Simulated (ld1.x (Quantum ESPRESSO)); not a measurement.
**Cutoff test, xenon, RRKJ**

xenon (Xe), norm-conserving RRKJ (Kleinman–Bylander form), made with ld1.x (Quantum ESPRESSO) 7.5 (PBE, scalar-relativistic). Core [Ar] 3d10, reference 4s2 4p6 4d10 5s2 5p6. Waves: 4s (bound): rc 1.05 bohr; 4p (bound): rc 0.70 bohr; 4d (bound): rc 0.90 bohr. Local part: the d channel. Core correction: Bessel-smoothed model core inside 0.55 bohr. rho0 = 0.01.

Occupied shells without a wave of their own: 5p, 5s. They enter only through the test configuration that unscreens the potential, and ld1.x also counts them in the model core charge.

The pseudo-atom Hamiltonian at the reference potential is diagonalised in spherical Bessel functions j_l(qr) that vanish at 20 bohr, with q² up to the cutoff. All-electron valence levels (Ry): 4s -14.5129, 5s -1.4510, 4p -10.3830, 5p -0.6052, 4d -4.3646.

**Question.** How do the lowest levels (Ry) of each channel move with the cutoff, and are there ghosts?

**Answer.**

```
cutoff (Ry)      s #1     s #2     s #3      p #1     p #2     d #1    d #2    f #1    f #2  Σ f·Δε (mRy)
          8  -11.5661  -0.7955  -0.0019   -4.1427  -0.0588  -0.1613  0.0745  0.1172  0.2461       90078.1
         25  -12.8598  -1.3040  -0.0303   -9.3188  -0.4450  -1.9437  0.0688  0.1172  0.2460       35276.5
         50  -13.8753  -1.3840  -0.0341   -9.9605  -0.5708  -3.7920  0.0664  0.1172  0.2460        9996.7
        100  -14.5022  -1.4862  -0.0395  -10.2314  -0.5929  -4.3468  0.0654  0.1172  0.2460        1233.5
        180  -14.5128  -1.4889  -0.0397  -10.3747  -0.6112  -4.3646  0.0654  0.1172  0.2460          59.2
        400  -14.5129  -1.4889  -0.0397  -10.3830  -0.6125  -4.3647  0.0654  0.1172  0.2460           0.0
```

Result: no extra level below or beside the all-electron valence levels (s, p, d, f tested); 10 mRy is reached at 260 Ry and 1 mRy at over 300 Ry.

The potential misses its own reference levels by up to 0.5 eV. ld1.x takes every shell without a wave as core, so the model core holds the 5p, 5s electrons as well and exchange and correlation see them twice. This cancels in the reference configuration, but the file is broken for other ones, and its errors say nothing about a proper core correction. Its largest configuration-test error is -2687 meV.

Run time: the calculation behind this took 2.1 s on one thread (processor not recorded).
